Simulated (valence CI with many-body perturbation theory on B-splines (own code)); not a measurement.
# E1 transitions of Db XCII

Level of theory: valence CI with perturbative core correlation (CI+MBPT): four valence electrons over a frozen Dirac-Fock core [Ne], a basis of 11 s, 11 p, 9 d, 7 f, 5 g, 2 h, 1 i functions for each j, with the one-electron correlation potential Σ1, the two-electron term Σ2, the three-electron term Σ3, Breit, model QED; selected CI, second order for the rest (own B-spline code, finite nucleus).

No measured spectrum was set against this ion. As an estimate, large intervals hold to a few tenths of a per cent, small ones and those within an open d or f shell to about a per cent.

Lines 51 to 100 of 275 in falling wavelength, among levels below 5444.3 eV, chosen from the strongest by gf and those to the six lowest levels. Wavelengths and rates use the calculated energies. Electric multipoles are in the length gauge, E1 and E2 with the static RPA response of the core. Weak lines are less certain than strong ones. Lines between different terms over intervals too small for the method are left out, as are lines whose strength nearly cancels. The highest levels of a list are the least certain.

Levels are named by their leading jj configuration (3d3/2^4 stands for four electrons in 3d with j = 3/2), which in mixed levels can hold well under half, so a name can repeat and another be missing. Letters in brackets count levels of one name in rising energy.

```tsv
λ vac (Å)	Upper	Lower	A (s⁻¹)	S (a.u.)
36.41	(3s 3p1/2 3p3/2 3d5/2) J=4 [c]	(3s^2 3p3/2 3d5/2) J=4	4.02e+10	8.63e-03
36.17	(3s 3p1/2 3p3/2 3d3/2) J=4	(3s 3p1/2 3p3/2^2) J=3	1.68e+10	3.54e-03
36.09	(3s^2 3p1/2 3d3/2) J=2	(3s^2 3p1/2 3p3/2) J=1	4.37e+06	5.07e-07
36.01	(3p1/2^2 3p3/2 3d3/2) J=2	(3s 3p1/2 3p3/2 3d3/2) J=2 [b]	4.47e+10	5.15e-03
35.99	(3s 3p1/2 3d3/2^2) J=3	(3s 3p1/2 3p3/2 3d3/2) J=4	9.90e+10	1.60e-02
35.96	(3s 3p1/2 3p3/2 3d3/2) J=2 [e]	(3s^2 3p3/2 3d3/2) J=3	6.15e+10	7.06e-03
35.84	(3s 3p1/2 3p3/2 3d3/2) J=2 [b]	(3s 3p1/2 3p3/2^2) J=3	1.54e+11	1.75e-02
35.25	(3s 3p1/2^2 3d3/2) J=1	(3s 3p1/2^2 3p3/2) J=2	1.88e+10	1.22e-03
35.19	(3p1/2^2 3p3/2 3d3/2) J=1	(3s 3p1/2 3p3/2 3d3/2) J=2 [b]	1.67e+11	1.08e-02
34.02	(3s 3p1/2^2 3d3/2) J=2	(3s 3p1/2^2 3p3/2) J=2	1.55e+10	1.51e-03
33.15	(3p1/2^2 3p3/2 3d3/2) J=3	(3s 3p1/2 3p3/2 3d3/2) J=4	8.25e+10	1.04e-02
33.06	(3p1/2^2 3p3/2 3d3/2) J=2	(3s 3p1/2 3p3/2 3d3/2) J=3 [a]	7.36e+10	6.56e-03
29.74	(3s^2 3p1/2 3d3/2) J=1	(3s^2 3p1/2 3p3/2) J=2	2.95e+10	1.15e-03
28.87	(3s^2 3p1/2 3d3/2) J=1	(3s^2 3p1/2 3p3/2) J=1	1.99e+09	7.09e-05
18.39	(3s 3p1/2 3p3/2 3d5/2) J=2 [b]	(3s^2 3p3/2 3d3/2) J=2	1.74e+11	2.66e-03
18.13	(3s 3p1/2^2 3d5/2) J=2	(3s^2 3p1/2 3d3/2) J=1	3.17e+11	4.66e-03
17.91	(3s 3p1/2 3p3/2 3d5/2) J=4 [b]	(3s^2 3p3/2 3d3/2) J=3	1.51e+11	3.84e-03
17.49	(3s 3p1/2 3p3/2 3d5/2) J=4 [c]	(3s^2 3p3/2 3d3/2) J=3	7.21e+10	1.71e-03
17.47	(3s 3p1/2 3p3/2 3d5/2) J=3 [d]	(3s^2 3p3/2 3d3/2) J=2	1.11e+11	2.04e-03
17.31	(3s 3p1/2 3p3/2 3d5/2) J=1 [a]	(3s 3p1/2 3p3/2^2) J=1 [b]	2.78e+11	2.14e-03
16.89	(3s 3p1/2 3p3/2 3d5/2) J=3 [d]	(3s^2 3p3/2 3d3/2) J=3	9.53e+10	1.59e-03
16.77	(3s 3p1/2 3p3/2 3d5/2) J=1 [b]	(3s 3p1/2 3p3/2^2) J=1 [b]	2.32e+11	1.62e-03
16.62	(3s 3p1/2^2 3d5/2) J=3	(3s^2 3p1/2 3d3/2) J=2	4.71e+10	7.46e-04
16.40	(3s 3p1/2 3p3/2 3d5/2) J=2 [b]	(3s 3p1/2 3p3/2^2) J=2 [b]	5.85e+11	6.37e-03
16.29	(3s 3p1/2 3p3/2 3d5/2) J=1 [c]	(3s 3p1/2 3p3/2^2) J=1 [b]	7.01e+11	4.49e-03
16.25	(3s^2 3d3/2 3d5/2) J=3	(3s^2 3p3/2 3d3/2) J=2	1.96e+12	2.90e-02
16.24	(3s^2 3p3/2 3d5/2) J=2	(3s^2 3p3/2^2) J=2	1.38e+12	1.46e-02
16.24	(3s 3p1/2 3p3/2 3d5/2) J=3 [c]	(3s 3p1/2 3p3/2^2) J=2 [b]	4.25e+11	6.29e-03
16.22	(3s 3p1/2 3p3/2 3d5/2) J=0	(3s 3p1/2 3p3/2^2) J=1 [b]	2.12e+12	4.46e-03
16.18	(3s 3p1/2 3p3/2 3d5/2) J=1 [a]	(3s 3p1/2 3p3/2^2) J=0	5.85e+11	3.67e-03
16.12	(3s^2 3p1/2 3d5/2) J=2	(3s^2 3p1/2 3p3/2) J=2	2.66e+11	2.75e-03
16.11	(3s 3p1/2^2 3d5/2) J=2	(3s^2 3p1/2 3d3/2) J=2	2.69e+09	2.77e-05
16.07	(3s 3p1/2 3p3/2 3d5/2) J=3 [b]	(3s 3p1/2 3p3/2^2) J=3	1.45e+12	2.08e-02
16.04	(3s 3p1/2 3p3/2 3d5/2) J=2 [a]	(3s 3p1/2 3p3/2^2) J=2 [a]	1.35e+12	1.37e-02
16.03	(3s^2 3p1/2 3d5/2) J=3	(3s^2 3p1/2 3p3/2) J=2	1.90e+12	2.70e-02
16.01	(3s 3p1/2^2 3d5/2) J=2	(3s 3p1/2^2 3p3/2) J=1	1.28e+12	1.30e-02
15.97	(3s^2 3d3/2 3d5/2) J=2	(3s^2 3p3/2 3d3/2) J=2	8.20e+11	8.25e-03
15.93	(3s 3p1/2 3p3/2 3d5/2) J=2 [d]	(3s 3p1/2 3p3/2^2) J=1 [b]	2.40e+12	2.39e-02
15.92	(3s^2 3p3/2 3d5/2) J=1	(3s^2 3p3/2^2) J=0	2.15e+12	1.29e-02
15.92	(3s 3p1/2 3p3/2 3d5/2) J=4 [b]	(3s 3p1/2 3p3/2^2) J=3	1.18e+12	2.12e-02
15.90	(3s^2 3d3/2 3d5/2) J=2	(3s^2 3p3/2 3d3/2) J=1	1.50e+12	1.49e-02
15.86	(3s^2 3p1/2 3d5/2) J=2	(3s^2 3p1/2 3p3/2) J=1	2.03e+12	2.00e-02
15.84	(3s 3p1/2^2 3d5/2) J=3	(3s 3p1/2^2 3p3/2) J=2	1.78e+12	2.45e-02
15.83	(3s 3p1/2 3p3/2 3d5/2) J=2 [c]	(3s 3p1/2 3p3/2^2) J=1 [a]	2.04e+12	2.00e-02
15.79	(3s 3p1/2 3p3/2 3d5/2) J=2 [b]	(3s 3p1/2 3p3/2^2) J=3	4.26e+11	4.14e-03
15.77	(3s^2 3d3/2 3d5/2) J=1	(3s^2 3p3/2 3d3/2) J=1	1.02e+12	5.92e-03
15.76	(3s 3p1/2 3p3/2 3d5/2) J=1 [c]	(3s 3p1/2 3p3/2^2) J=1 [a]	1.34e+12	7.78e-03
15.76	(3s 3p1/2 3p3/2 3d5/2) J=3 [a]	(3s 3p1/2 3p3/2^2) J=2 [a]	2.76e+12	3.73e-02
15.76	(3s^2 3d3/2 3d5/2) J=1	(3s^2 3p3/2 3d3/2) J=0	1.11e+12	6.40e-03
15.75	(3s^2 3d3/2 3d5/2) J=3	(3s^2 3p3/2 3d3/2) J=3	2.43e+11	3.28e-03
```

Timing: the calculation behind this needed 3.6 min of wall time on one thread of Arm Neoverse V1. The host was shared, so the time is rough.
